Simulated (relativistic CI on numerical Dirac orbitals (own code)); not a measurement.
**Cm2+ (5f8) in a crystal field**

Calculated by Dirac-Coulomb-Breit CI, orbitals from a KLI potential per configuration, a model potential for QED, valence Slater integrals scaled by 0.7, one configuration in a parametric crystal field (own radial code).

Field parameters in Wybourne normalisation; cubic f-shell fields have B⁴₄ = √(5/14) B⁴₀ and B⁶₄ = −√(7/2) B⁶₀. The field is a parameter set, without covalency.

S and J are read from ⟨S²⟩ = S(S + 1) and ⟨J²⟩ = J(J + 1) of each level; they are not fictitious spins.

Oh, B40 = -1580, B60 = 720 cm⁻¹, the lowest 16 levels:

```csv
E (cm⁻¹),Degeneracy,Irrep,S,J
0.0,2,E,2.70,6.00
9.5,3,T2,2.70,6.00
37.6,1,A2,2.71,6.00
157,3,T2,2.70,5.99
185,3,T1,2.70,5.99
205,1,A1,2.69,5.98
3211,2,E,2.40,4.01
3271,3,T2,2.41,4.01
3403,3,T1,2.43,4.07
3821,1,A1,2.40,4.02
4031,2,E,2.81,5.00
4031,3,T1,2.81,5.00
4261,3,T1,2.79,4.93
4329,3,T2,2.80,4.94
6043,1,A2,2.69,3.00
6143,3,T2,2.65,2.81
```

C2v, B20 = -920, B22 = -90, B40 = 1050, B42 = -770, B44 = -420, B60 = 540, B62 = 590, B64 = -120, B66 = 510 cm⁻¹, the lowest 10 levels:

```tsv
E (cm⁻¹)	Degeneracy	S	J
0.0	1	2.70	5.99
0.4	1	2.70	6.00
113	1	2.71	5.99
139	1	2.70	5.99
147	1	2.70	6.00
153	1	2.70	5.99
171	1	2.70	5.99
173	1	2.70	6.00
206	1	2.70	5.99
329	1	2.70	5.99
```

The next free-ion level lies 3265 cm⁻¹ above the lowest; the field splits the ground level into components whose J stays near 6 as long as their spread is small against that gap.

Levels of this model without a field, named by their leading LS term (the scale mimics covalency, so terms lie below those of the real free ion): ⁷F6 0, ⁷F4 3265, ⁷F5 4057, ⁷F3 6062, ⁷F2 6310, ⁷F1 7700, ⁷F0 7849, ³H6 11578 cm⁻¹.
